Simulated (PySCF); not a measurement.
# Does the structure fit the spectrum?

A compound C9H11P gives the data below (simulated from a calculation) and was assigned the structure `C/C=P/c1ccccc1C`.

$^{13}$C{$^{1}$H} NMR (computed): δ 176.1 (C), 165.1 (CH), 151.8 (C), 148.9 (CH), 142.9 (C), 138.1 (CH), 126.9 (CH2), 28.6 (CH3), 28.0 (CH3).

$^{1}$H NMR (400 MHz, computed): δ 8.96 (m, 1H), 7.98 (m, 1H), 7.27 (m, 1H), 5.81 (m, 1H), 5.35 (m, 1H), 2.74 (m, 3H), 2.49 (s, 3H).

- GFN2-xTB geometry
- GIAO PBE0/pcSseg-1 shieldings
- code: PySCF 2.14
- rapidly exchanging positions averaged, a single conformation, in vacuum, no relativistic terms

Scale: TMS for $^{1}$H and $^{13}$C (reference shieldings calculated alike).

Problem. Compare with the shifts computed for the proposed structure, pairing carbons in order of shift.

Solution. Structure with atom numbers: `[CH3:1]/[CH:2]=[P:3]/[c:4]1[cH:5][cH:6][cH:7][cH:8][c:9]1[CH3:10]`. Hydrogens are named by the atom that carries them.

```tsv
atom	computed for proposal	given list	difference
C2	206.9	176.1	+30.8
C4	153.4	165.1	-11.7
C9	145.5	151.8	-6.3
C5	137.7	148.9	-11.2
C7	135.0	142.9	-7.9
C8	133.4	138.1	-4.7
C6	131.8	126.9	+4.9
C1	26.4	28.6	-2.2
C10	24.7	28.0	-3.3
```

The rms difference is 12.4 ppm and the largest +30.8 ppm at C2 (carbon double-bonded to a heavier main-group atom). The carbon types in order of shift don't match either: CH, C, C, CH, CH, CH, CH, CH3, CH3 for the proposal against C, CH, C, CH, C, CH, CH2, CH3, CH3 in the data. The proposal doesn't fit.

Problem. Which isomer fits?

Solution. SMILES p1ccc(C)c(C=C)c1C.

- δC 165.1, 138.1: aromatic CH.
- δC 148.9: alkene CH; as expected for a trigonal carbon in a double bond.
- δC 126.9: terminal =CH2 carbon; as expected for a trigonal carbon in a double bond.
- δH 8.96, 7.98: hydrogen on an aromatic CH; the ring current deshields protons in the ring plane.

Other isomers checked: C/C=P/c1ccc(C)cc1 (rms 13.1 ppm); CC(C)=Pc1ccccc1 (rms 16.2 ppm).

The data come from this structure; uniqueness wasn't tested.

Splittings by $^{31}$P in the carbon and heteronuclear signals aren't shown, as no couplings were computed. Shifts are as computed. Against solution values, carbons near 30 ppm lie about +3 ppm off and those near 130 ppm about +5 ppm. Of 1211 compounds with measured shifts, 218 miss one by over three times the rms of a fit or turn the order of signals round; such compounds aren't used in these exercises. Multiplicities follow the n + 1 count of equivalent neighbours, as no J values were calculated; m marks all less simple cases, F and P coupling included.

Run times: 4 timed runs behind this (PBE0/pcSseg-1 NMR shielding; inputs of 21 atoms) needed 48 s to 2.8 min of wall time each, on one thread of Arm Neoverse V1 or Intel Xeon 6975P-C (where recorded). Some hosts were shared with other jobs, which can slow a run.
